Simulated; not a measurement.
Am, configuration [Rn] 5f7 7s1 7p1 (not the ground configuration). Calculated with a radial shooting solver on a logarithmic mesh with Libxc functionals: scalar-relativistic Kohn-Sham, r2SCAN, spin-polarised, spherical densities, finite nucleus; open shells are filled with parallel spins first (spin-orbit coupling, left out, can overturn this in heavy ions); meta-GGA in the generalised Kohn-Sham scheme; Fermi nuclear charge, rms radius 5.9048 fm.

X-ray form factor f0, the Fourier transform of the density (f0(0) = 95):

sin(theta)/lambda (1/angstrom),f0 (electrons)
0.05,93.188
0.1,89.371
0.15,85.000
0.2,80.362
0.25,75.694
0.3,71.246
0.4,63.473
0.5,57.134
0.6,51.832
0.8,43.325
1,36.865
1.25,30.644
1.5,25.647
2,18.516

The run behind this took 0.52 s on one thread (processor not recorded).
